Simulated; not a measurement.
Reaction (cleavage of the B–B bond): `BB(C)F` + `CC(=O)O` → `CB(F)OC(C)=O` + BH₃

Program: an electronic-structure code. Geometries: PBE0-D4/def2-TZVP. ΔE: electronic, gas phase. CCSD(T)/CBS adds triple-zeta CCSD(T) − MP2 to the extrapolated MP2 energy (def2 sets, frozen cores). This one scheme is used for every species. DFT in def2-TZVPP. B3LYP here is the variant with VWN-RPA as its local correlation; programs differ in this. One conformer a species, not always the lowest.

CCSD(T)/CBS gives -133.5 kJ/mol.

**Question.** Another level gave -136.2 kJ/mol. Which?
A. B3LYP-D4/def2-TZVPP
B. HF/def2-TZVPP
C. CCSD/def2-TZVPP
D. PBE-D4/def2-TZVPP

**Answer.** C. CCSD/def2-TZVPP -136.2, B3LYP-D4 -131.7, HF/def2-TZVPP -145.7, PBE-D4 -114.3 kJ/mol.

Largest T1 diagnostic among the species: 0.015.

The D4 term adds −6.1 kJ/mol with B3LYP and −3.6 kJ/mol with PBE0; it sums over pairs of atoms, weighted by their polarisabilities, and B3LYP, whose exchange is more repulsive, gets the larger term. In def2-TZVPP, CCSD(T) changes the Hartree–Fock value by +9.5 kJ/mol (the triples alone add −0.0 kJ/mol) and MP2 changes it by +5.4 kJ/mol. From PBE to PBE0 (25 % exact exchange), in def2-TZVPP and without D4, ΔE moves by −8.3 kJ/mol.

CCSD(T)/CBS has its own doubt, a few kJ/mol and more with outer-core shells, so smaller differences from it don't rank the levels.

Wall times of runs on species here (4 to 13 atoms): PBE-D4/def2-TZVPP single point (4 runs), 0.65 to 2.5 s each on 2 threads, plus one NVIDIA H100 GPU for one of the runs; PBE0-D4/def2-TZVP vibrational analysis (3 runs), 3.5 to 75 s each on 2 threads. They ran on AMD EPYC 7B13 or AMD EPYC 7R13 (where recorded). Some hosts and some GPUs were shared, and the program was a development build.
